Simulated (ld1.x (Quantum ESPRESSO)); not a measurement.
## Reading a pseudo-wave (californium (Cf))

Columns: radius, all-electron u(r) and pseudo u(r) of the 6p shell (level -30.80 eV) of californium in the configuration [Xe] 4f14 5d10 5f10 6s2 6p6 6d0 7s1 7p0; PBE, scalar-relativistic, TM scheme, ld1.x (Quantum ESPRESSO) 7.5.

```json
{"r (bohr)": "0.175", "all-electron": "0.1212", "pseudo": "0.0252"}
{"r (bohr)": "0.350", "all-electron": "0.0142", "pseudo": "0.0988"}
{"r (bohr)": "0.525", "all-electron": "-0.4745", "pseudo": "0.2151"}
{"r (bohr)": "0.700", "all-electron": "-0.2402", "pseudo": "0.3639"}
{"r (bohr)": "0.875", "all-electron": "0.2387", "pseudo": "0.5294"}
{"r (bohr)": "1.050", "all-electron": "0.6232", "pseudo": "0.6888"}
{"r (bohr)": "1.225", "all-electron": "0.8389", "pseudo": "0.8143"}
{"r (bohr)": "1.400", "all-electron": "0.9146", "pseudo": "0.8818"}
{"r (bohr)": "1.575", "all-electron": "0.8983", "pseudo": "0.8822"}
{"r (bohr)": "1.750", "all-electron": "0.8299", "pseudo": "0.8260"}
{"r (bohr)": "1.925", "all-electron": "0.7374", "pseudo": "0.7371"}
{"r (bohr)": "2.100", "all-electron": "0.6379", "pseudo": "0.6379"}
{"r (bohr)": "2.275", "all-electron": "0.5416", "pseudo": "0.5416"}
{"r (bohr)": "2.450", "all-electron": "0.4535", "pseudo": "0.4535"}
{"r (bohr)": "2.625", "all-electron": "0.3758", "pseudo": "0.3758"}
{"r (bohr)": "2.800", "all-electron": "0.3090", "pseudo": "0.3090"}
{"r (bohr)": "2.975", "all-electron": "0.2524", "pseudo": "0.2524"}
{"r (bohr)": "3.150", "all-electron": "0.2051", "pseudo": "0.2051"}
{"r (bohr)": "3.325", "all-electron": "0.1660", "pseudo": "0.1660"}
{"r (bohr)": "3.500", "all-electron": "0.1338", "pseudo": "0.1338"}
{"r (bohr)": "3.675", "all-electron": "0.1076", "pseudo": "0.1076"}
{"r (bohr)": "3.850", "all-electron": "0.0862", "pseudo": "0.0862"}
{"r (bohr)": "4.025", "all-electron": "0.0689", "pseudo": "0.0689"}
{"r (bohr)": "4.200", "all-electron": "0.0550", "pseudo": "0.0550"}
{"r (bohr)": "4.375", "all-electron": "0.0438", "pseudo": "0.0438"}
{"r (bohr)": "4.550", "all-electron": "0.0348", "pseudo": "0.0348"}
```

Question: How many radial nodes do the two functions have?

Answer: The all-electron 6p function has n − l − 1 = 4 (the table is too coarse to show those close to the nucleus); the pseudo-wave has 0, since the states of the same l below it are removed with the core.

Question: At about which radius was the pseudo-wave matched?

Answer: 2.15 bohr. The columns agree to 0.0005 from 1.93 bohr on; several derivatives are matched, so the curves merge somewhat inside the radius.

Question: Is the pseudo-wave norm-conserving?

Answer: Yes: the TM scheme keeps the norm inside the radius equal to the all-electron one, which fixes the energy derivative of the logarithmic derivative at the level.

Run time: the run behind this took 4.4 s on one thread (processor not recorded).
